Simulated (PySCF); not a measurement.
BO, charge +1, singlet, geometry from GFN2-xTB (a state made from the parent by changing its charge); CCSD/cc-pVDZ (PySCF).

Here is a job for PySCF.
```python
from pyscf import gto, scf, cc

mol = gto.Mole()
mol.atom = '''
    B    -0.00000000   -0.00000000   -0.70456544
    O     0.00000000    0.00000000    0.44035340
'''
mol.basis = 'cc-pvdz'
mol.charge = 1
mol.verbose = 4
mol.build()

mf = scf.RHF(mol)
mf.kernel()

mycc = cc.CCSD(mf)
mycc.kernel()
print('E(CCSD) = %.10f' % mycc.e_tot)
mf.analyze()
```

The log (banner, timings and long lists left out):

```
PySCF version 2.14.0

[INPUT] verbose = 4
[INPUT] num. atoms = 2
[INPUT] num. electrons = 12
[INPUT] charge = 1
[INPUT] spin (= nelec alpha-beta = 2S) = 0
[INPUT] symmetry False subgroup None
[INPUT] Mole.unit = angstrom
[INPUT] Symbol           X                Y                Z      unit          X                Y                Z       unit  Magmom
[INPUT]  1 B      0.000000000000   0.000000000000  -0.704565440000 AA    0.000000000000   0.000000000000  -1.331435718434 Bohr   0.0
[INPUT]  2 O      0.000000000000   0.000000000000   0.440353400000 AA    0.000000000000   0.000000000000   0.832147324021 Bohr   0.0

nuclear repulsion = 18.4878505770767
number of shells = 10
number of NR pGTOs = 52
number of NR cGTOs = 28
basis = cc-pvdz
ecp = {}

******** <class 'pyscf.scf.hf.RHF'> ********
method = RHF
initial guess = minao
damping factor = 0
level_shift factor = 0
DIIS = <class 'pyscf.scf.diis.CDIIS'>
diis_start_cycle = 1
diis_space = 8
diis_damp = 0
SCF conv_tol = 1e-09
SCF conv_tol_grad = None
SCF max_cycles = 50
direct_scf = True
direct_scf_tol = 1e-13
Set gradient conv threshold to 3.16228e-05
Initial guess from minao.
init E= -99.6556663203658
  HOMO = -0.567197071539598  LUMO = -0.253759518868983  gap/eV = 8.52907
cycle= 1 E= -98.8837504070206  delta_E= 0.772  |g|= 0.691  |ddm|= 1.56
  HOMO = -0.815314257949684  LUMO = -0.53737406956971  gap/eV = 7.56314
cycle= 2 E= -98.9131632019369  delta_E= -0.0294  |g|= 0.755  |ddm|= 1.04
  HOMO = -0.916824588498283  LUMO = -0.479903146929901  gap/eV = 11.88924
cycle= 3 E= -99.0314336462821  delta_E= -0.118  |g|= 0.0889  |ddm|= 0.46
  HOMO = -0.888728610765709  LUMO = -0.454233745603508  gap/eV = 11.82321
cycle= 4 E= -99.0362107386535  delta_E= -0.00478  |g|= 0.0413  |ddm|= 0.0982
  HOMO = -0.881293359374242  LUMO = -0.449541638769963  gap/eV = 11.74856
cycle= 5 E= -99.0389925357813  delta_E= -0.00278  |g|= 0.0193  |ddm|= 0.109
  HOMO = -0.876871735351249  LUMO = -0.449742345578826  gap/eV = 11.62278
cycle= 6 E= -99.0396856639431  delta_E= -0.000693  |g|= 0.00296  |ddm|= 0.0811
  HOMO = -0.877373509449554  LUMO = -0.450583634272728  gap/eV = 11.61354
cycle= 7 E= -99.0396901769732  delta_E= -4.51e-06  |g|= 0.00109  |ddm|= 0.00505
  HOMO = -0.877084334197492  LUMO = -0.450562285662364  gap/eV = 11.60626
cycle= 8 E= -99.0396905103998  delta_E= -3.33e-07  |g|= 9.21e-05  |ddm|= 0.00135
  HOMO = -0.877085189307607  LUMO = -0.45057538175918  gap/eV = 11.60592
cycle= 9 E= -99.0396905141036  delta_E= -3.7e-09  |g|= 1.87e-05  |ddm|= 0.000243
  HOMO = -0.877081676615651  LUMO = -0.450573327651544  gap/eV = 11.60588
cycle= 10 E= -99.0396905145232  delta_E= -4.2e-10  |g|= 4.64e-06  |ddm|= 6.31e-05
  HOMO = -0.877082869755177  LUMO = -0.450573164759982  gap/eV = 11.60592
Extra cycle  E= -99.0396905145251  delta_E= -1.96e-12  |g|= 4.99e-06  |ddm|= 5.55e-06
converged SCF energy = -99.0396905145251

******** <class 'pyscf.cc.ccsd.CCSD'> ********
CC2 = 0
CCSD nocc = 6, nmo = 28
max_cycle = 50
direct = 0
conv_tol = 1e-07
conv_tol_normt = 1e-05
diis_space = 6
diis_start_cycle = 0
diis_start_energy_diff = 1e+09
Init t2, MP2 energy = -99.2935806788452  E_corr(MP2) -0.253890164320097
Init E_corr(CCSD) = -0.253890164325658
cycle = 1  E_corr(CCSD) = -0.237866243039963  dE = 0.0160239213  norm(t1,t2) = 0.0805644
cycle = 2  E_corr(CCSD) = -0.25181234609947  dE = -0.0139461031  norm(t1,t2) = 0.0359772
cycle = 3  E_corr(CCSD) = -0.250405734500349  dE = 0.0014066116  norm(t1,t2) = 0.0325345
cycle = 4  E_corr(CCSD) = -0.252594514279625  dE = -0.00218877978  norm(t1,t2) = 0.0162249
cycle = 5  E_corr(CCSD) = -0.253824490636816  dE = -0.00122997636  norm(t1,t2) = 0.00908685
cycle = 6  E_corr(CCSD) = -0.253941764649145  dE = -0.000117274012  norm(t1,t2) = 0.00554833
cycle = 7  E_corr(CCSD) = -0.253685263279002  dE = 0.00025650137  norm(t1,t2) = 0.00107223
cycle = 8  E_corr(CCSD) = -0.25376631567477  dE = -8.10523958e-05  norm(t1,t2) = 0.000561044
cycle = 9  E_corr(CCSD) = -0.253746681972404  dE = 1.96337024e-05  norm(t1,t2) = 0.000153258
cycle = 10  E_corr(CCSD) = -0.253739920522954  dE = 6.76144945e-06  norm(t1,t2) = 2.72552e-05
cycle = 11  E_corr(CCSD) = -0.253739647102393  dE = 2.73420561e-07  norm(t1,t2) = 6.76707e-06
cycle = 12  E_corr(CCSD) = -0.253739173730457  dE = 4.73371936e-07  norm(t1,t2) = 3.43063e-06
cycle = 13  E_corr(CCSD) = -0.253739155811124  dE = 1.79193332e-08  norm(t1,t2) = 1.14716e-06
CCSD converged
E(CCSD) = -99.29342967033625  E_corr = -0.2537391558111238
E(CCSD) = -99.2934296703
**** SCF Summaries ****
Total Energy =                         -99.039690514525134
Nuclear Repulsion Energy =              18.487850577076713
One-electron Energy =                 -167.960290269216955
Two-electron Energy =                   50.432749177615108
Two-electron Coulomb Energy =           62.241865631294566
DFT Exchange-Correlation Energy =      -11.809116453679458
HOMO-LUMO gap [eV] =                    11.605920223900586
**** MO energy ****
MO #1   energy= -20.938043919408   occ= 2
MO #2   energy= -8.17036714032721  occ= 2
MO #3   energy= -1.70909923773277  occ= 2
MO #4   energy= -0.975732506453701 occ= 2
MO #5   energy= -0.877082869755192 occ= 2
MO #6   energy= -0.877082869755177 occ= 2
MO #7   energy= -0.450573164759982 occ= 0
MO #8   energy= -0.157664749851537 occ= 0
MO #9   energy= -0.157664749851532 occ= 0
MO #10  energy= 0.0102614451322491 occ= 0
MO #11  energy= 0.135133629395638  occ= 0
MO #12  energy= 0.135133629395644  occ= 0
MO #13  energy= 0.14430155119994   occ= 0
MO #14  energy= 0.46564597099679   occ= 0
 ** Mulliken pop on meta-lowdin orthogonal AOs  **
 ** Mulliken pop  **
pop of  0 B 1s            1.99969
pop of  0 B 2s            0.36111
pop of  0 B 3s            0.00750
pop of  0 B 2px           0.55260
pop of  0 B 2py           0.55260
pop of  0 B 2pz           0.29014
pop of  0 B 3px           0.01716
pop of  0 B 3py           0.01716
pop of  0 B 3pz           0.02223
pop of  0 B 3dxy          0.00000
pop of  0 B 3dyz          0.00545
pop of  0 B 3dz^2         0.00308
pop of  0 B 3dxz          0.00545
pop of  0 B 3dx2-y2       0.00000
pop of  1 O 1s            1.99999
pop of  1 O 2s            1.61338
pop of  1 O 3s            0.00437
pop of  1 O 2px           1.41754
pop of  1 O 2py           1.41754
pop of  1 O 2pz           1.68252
pop of  1 O 3px           0.00207
pop of  1 O 3py           0.00207
pop of  1 O 3pz           0.00418
pop of  1 O 3dxy          0.00000
pop of  1 O 3dyz          0.00518
pop of  1 O 3dz^2         0.01180
pop of  1 O 3dxz          0.00518
pop of  1 O 3dx2-y2       0.00000
 ** Mulliken atomic charges  **
charge of    0B =      1.16582
charge of    1O =     -0.16582

WARN: System has nonzero charge 1; the dipole moment is origin-dependent.
Location of origin: [0. 0. 0.]

Dipole moment(X, Y, Z, Debye):  0.00000,  0.00000, -6.75043
```
